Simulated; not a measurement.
`CC[BH][GeH3]` and `CCBSC` differ in one atom or group.

PBE0-D4/def2-TZVP geometries, multiplicity 1. Each molecule was computed in one conformer, which needn't be the lowest.

Scalar relativity is left out up to krypton.

```
                               property  `CC[BH][GeH3]`
     HOMO energy (PBE0/def2-TZVPP) / eV           -7.78
  HOMO energy (ωB97M-V/def2-TZVPP) / eV           -9.93
    HOMO–LUMO gap (PBE/def2-TZVPP) / eV            3.86
     LUMO energy (PBE0/def2-TZVPP) / eV           -1.78
HOMO–LUMO gap (ωB97M-V/def2-TZVPP) / eV           10.08
      HOMO energy (PBE/def2-TZVPP) / eV           -6.61
```

(1) Give the same properties after the change, and the shifts. (Estimate.)

## Answers

(1) The calculation gave: 
| property | `CCBSC` | shift |
| --- | --- | --- |
| HOMO energy (PBE0/def2-TZVPP) / eV | -7.48 | 0.30 |
| HOMO energy (ωB97M-V/def2-TZVPP) / eV | -9.66 | 0.27 |
| HOMO–LUMO gap (PBE/def2-TZVPP) / eV | 4.76 | 0.90 |
| LUMO energy (PBE0/def2-TZVPP) / eV | -0.66 | 1.12 |
| HOMO–LUMO gap (ωB97M-V/def2-TZVPP) / eV | 10.93 | 0.85 |
| HOMO energy (PBE/def2-TZVPP) / eV | -6.36 | 0.25 |

With PBE0 the HOMO rises by 0.30 eV and the LUMO rises by 1.12 eV, so the gap widens by about 0.82 eV. PBE moves the HOMO by 0.25 eV and ωB97M-V by 0.27 eV.

Positive LUMOs are unbound, so they and the gaps depend on the basis.

Wall times of runs on species here (13 to 14 atoms): PBE0-D4/def2-TZVPP single point (2 runs), 3.5 to 4.1 s each; wB97M-V/def2-TZVPP single point (2 runs), 14 to 15 s each; PBE0-D4/def2-TZVP relaxation (2 runs), 28 s to 2.6 min each. They ran on 4 threads of Arm Neoverse V1. The hosts were shared with other jobs. The program was a development build.
